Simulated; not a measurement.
The numbers below are computed, except where a source is named.
Kinetic energies: the exact non-interacting value of the Kohn-Sham orbitals and orbital-free approximations, as 100 (|E| - |E exact|)/|E exact|, negative where the magnitude is too small. Species: Hs2+ [Rn] 5f14 6d5 7s1; Si3+ [Ne] 3s1; Ca [Ar] 4s2; P [Ne] 3s2 3p3; Au+ [Xe] 4f14 5d10. Level of theory: non-relativistic Kohn-Sham, PBE, spin-polarised, spherical densities, point nucleus (a radial shooting solver on a logarithmic mesh with Libxc functionals). Every spin shell is full or empty, so the densities are truly spherical. Functionals are evaluated on that one density, not self-consistently.

functional          Hs2+     Si3+       Ca        P      Au+
exact (hartree)  37552.0  286.738  676.672  340.654  17864.5
Thomas-Fermi       -4.18    -7.54    -6.94    -7.37    -4.65
von Weizsacker    -68.01   -36.13   -43.34   -38.08   -64.44
TF + vW/9          -0.62    -0.44    -0.65    -0.49    -0.69
TF + vW/5          +2.22    +5.23    +4.39    +5.02    +2.47
revAPBEK           +0.17    +0.73    +0.51    +0.70    +0.17
Perdew 92          -0.62    -0.43    -0.64    -0.48    -0.69
Thakkar            -0.85    +0.04    -0.21    0.00    -0.79
LKT               +14.23   +32.75   +27.92   +31.39   +15.98
PG1               +11.06   +26.72   +22.42   +25.48   +12.46
DePristo-Kress     -0.19    +0.12    +0.01    +0.08    -0.21
Ernzerhof          -0.44    +0.32    -0.13    +0.16    -0.48

Cost: 5 timed runs behind this took 0.1 to 0.34 s of wall time each (median 0.14 s), on one thread (processor not recorded).
